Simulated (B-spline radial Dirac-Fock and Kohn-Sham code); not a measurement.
Auger parameter of hassium: the K level and its strongest K-LL line

Method: relaxed Dirac-Fock hole states (ΔSCF) with Breit and QED corrections and a finite nucleus. Computed with an atomic code on a B-spline grid. The modified Auger parameter α′ is the binding energy plus the kinetic energy of the Auger electron; it does not depend on the energy zero. For free ions it tends to fall with charge, since less charge screens the final holes.

```tsv
species	configuration	binding 1s (eV)	Auger line	kinetic (eV)	α′ (eV)
Hs	[Rn] 5f14 6d6 7s2	173036.5	L1L2 J=1	104102.6	277139.0
Hs	[Rn] 5f14 6d7 7s1	173034.6	L1L2 J=1	104105.2	277139.8
Hs	[Rn] 5f14 6d6 7s1 7p1	173038.5	L1L2 J=1	104100.7	277139.2
Hs⁺	[Rn] 5f14 6d5 7s2	173047.6	L1L2 J=1	104089.6	277137.2
Hs²⁺	[Rn] 5f14 6d5 7s1	173057.6	L1L2 J=1	104078.7	277136.3
Hs³⁺	[Rn] 5f14 6d4 7s1	173071.0	L1L2 J=1	104063.8	277134.8
Hs⁴⁺	[Rn] 5f14 6d4	173082.7	L1L2 J=1	104051.5	277134.2
Hs⁵⁺	[Rn] 5f14 6d3	173097.9	L1L2 J=1	104035.0	277132.9
Hs⁶⁺	[Rn] 5f14 6d2	173114.0	L1L2 J=1	104017.7	277131.7
Hs⁷⁺	[Rn] 5f14 6d1	173130.9	L1L2 J=1	103999.6	277130.5
```

Run times: 3 of the runs behind this needed 46 to 73 s of wall time each, on one thread of various AMD EPYC, Arm Neoverse and Intel Xeon processors. The hosts were shared with other jobs.
